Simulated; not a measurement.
# Four-centre ligand exchange

Start structure (CH9NOSi, singlet), relaxed at PBE0-D4/def2-TZVP:

```xyz
13
angstrom
Si -0.7438 0.2567 0.8879
N 0.2099 -1.2002 0.7474
H -2.0460 -0.0571 0.2407
H -1.0302 0.6358 2.3047
C 0.1562 1.6384 0.0326
H 0.5684 -1.2313 -1.1948
O 0.7756 -1.0382 -2.1270
H -0.2236 -2.0572 1.0619
H 1.1518 -1.1614 1.1138
H 1.1047 1.8555 0.5311
H -0.4419 2.5528 0.0452
H 0.3657 1.3626 -1.0035
H 0.1533 -1.5566 -2.6400
```

The step: CH₇NSi ([CH3][SiH2][NH2]) + H₂O → CH₆OSi ([CH3][SiH2][OH]) + NH₃; bonds formed: Si1–O7, N2–H6; bonds broken: Si1–N2, H6–O7. Basis: def2-TZVPP and def2-QZVPP; cores frozen in the correlated methods. Extrapolation: Hartree–Fock as exp(−7.88 √X), correlation as X^−2.97. Energies below are by CCSD(T) at an estimated basis limit (MP2 extrapolated from triple and quadruple zeta, plus CCSD(T) − MP2 in triple zeta).

(1) What are the electronic barrier and the energy of the step, from the start structure to the end structure? (An estimate is asked for; the value comes from the calculation.)

T1 diagnostic: at most 0.011.

## Answers

(1) Computed: Barrier 28.59 kcal/mol; step energy -7.98 kcal/mol (downhill); reverse barrier, their difference, 36.56 kcal/mol. Barrier and step energy count from the start structure, the reverse barrier from the end structure.

The saddle point: One imaginary mode of 996i cm⁻¹.
```json
{"pair": "Si1–O7", "start (Å)": "3.62", "saddle (Å)": "2.05", "end (Å)": "1.66"}
{"pair": "N2–H6", "start (Å)": "1.98", "saddle (Å)": "1.20", "end (Å)": "1.02"}
{"pair": "Si1–N2", "start (Å)": "1.75", "saddle (Å)": "1.89", "end (Å)": "3.80"}
{"pair": "H6–O7", "start (Å)": "0.97", "saddle (Å)": "1.29", "end (Å)": "2.22"}
```

Zero-point energy (harmonic, PBE0-D4): ZPE is 65.48 kcal/mol at the start and 64.09 kcal/mol at the saddle, so the barrier goes from 28.59 to 27.20 kcal/mol.

The step is the kind of ligand exchange by which a precursor binds to a hydroxyl group, or is hydrolysed, in atomic layer deposition of oxides.

Labels in which every atom is bracketed show which atoms are joined, not bond orders.

For scale, one of the runs: CCSD(T)/def2-TZVPP, 261 basis functions, launched by `dft run in.yaml --threads 4 --pin off --events-out ev --progress --plain --max-ram 9574MiB`. Hardware: 4 CPU threads of an Arm Neoverse V1, shared host. Wall time 2.8 min; peak host memory 6.3 GiB.
